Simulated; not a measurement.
All-electron atom: Es3+ in [Rn] 5f10 (the NIST ground configuration).

All-electron calculation, scalar-relativistic Kohn-Sham, r2SCAN, spin-unpolarised, spherical densities, finite nucleus; meta-GGA in the generalised Kohn-Sham scheme; Fermi nuclear charge, rms radius 5.85 fm (estimated from 0.836 A^(1/3) + 0.57 fm). Program: a radial shooting solver on a logarithmic mesh with Libxc functionals.

Energy parts (Ry):
| part | energy |
|---|---|
| total | -67593.7773 |
| kinetic | 82148.4737 |
| electron-nucleus | -173352.3344 |
| Hartree | 24688.6308 |
| exchange-correlation | -1078.5474 |

Orbitals (lengths in bohr, moments of r in powers of bohr):
orbital  occ.  eigenvalue (Ry)      <r>      <r^2>
1s          2        -10228.55  0.01220  0.0002114
2s          2        -1973.095  0.05114   0.003124
2p          6        -1593.619  0.04873   0.002917
3s          2        -512.4821   0.1321    0.02003
3p          6        -408.6041   0.1381    0.02217
3d         10        -328.2133   0.1263    0.01862
4s          2        -138.2472   0.2840    0.09096
4p          6        -104.3249   0.3089     0.1083
4d         10        -73.54155   0.3195     0.1173
4f         14        -42.26215   0.3101     0.1117
5s          2        -33.38809   0.5797     0.3754
5p          6        -22.60405   0.6555     0.4820
5d         10        -12.08735   0.7569     0.6504
6s          2         -6.48266    1.268      1.795
6p          6         -3.89950    1.568      2.756
5f         10         -2.48553    1.088      1.430

The highest occupied level is 5f at -33.817 eV. Summed over all electrons, <r^2> = 48.53 bohr^2, which gives a Langevin (diamagnetic) susceptibility term of -38.4 x 10^-6 cm^3/mol.

Time and hardware: the calculation behind this needed 0.18 s of wall time on one thread (processor not recorded).
